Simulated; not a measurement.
Consider the cleavage of the Si–Al bond: `[AlH2][SiH2][SiH2]Cl` + NH₃ → `N[SiH2][SiH2]Cl` + `[AlH3]`.

Calculated with an electronic-structure code (gas phase, PBE0-D4/def2-TZVP geometries, no zero-point term in ΔE). CCSD(T)/CBS adds triple-zeta CCSD(T) − MP2 to the extrapolated MP2 energy (def2 sets, frozen cores). This one scheme is used for every species. Functionals use def2-TZVPP. Each species was taken in one conformer, which may not be the lowest. Close contacts that the SMILES don't draw, and that count in the energies: Cl···Al 2.53 Å in `[AlH2][SiH2][SiH2]Cl`.

| level | ΔE (kJ/mol) |
| --- | --- |
| PBE-QIDH | 6.1 |
| HF/def2-TZVPP | -40.0 |

What does CCSD(T)/CBS give? (Estimate.)

Computed: +1.7 kJ/mol. The listed levels differ from it by 4.4, -41.7 kJ/mol.

Largest T1 diagnostic among the species: 0.012.

From PBE to PBE0 (25 % exact exchange), in def2-TZVPP and without D4, ΔE moves by −6.6 kJ/mol. At CCSD(T), def2-SVP lies +7.0 kJ/mol from the extrapolated value and def2-TZVPP +0.8 kJ/mol. Leaving LDA and LC-ωPBE aside and taking each functional with its dispersion term where it has one, the values, not all of them listed here, spread over 37.4 kJ/mol, from CAM-B3LYP-D4 to PBE-D4. LDA lies +6.8 kJ/mol from PBE without D4.

CCSD(T)/CBS has its own doubt, a few kJ/mol and more with outer-core shells, so smaller differences from it don't rank the levels.

Wall-clock times of runs on species here (4 to 10 atoms): CCSD(T)/def2-SVP single point (4 runs), 0.15 to 4.1 s each; CCSD(T)/def2-TZVPP single point (4 runs), 0.85 s to 7.2 min each. They ran on 2 threads of various AMD EPYC and Arm Neoverse processors (where recorded). Some hosts were shared, and the program was a development build.
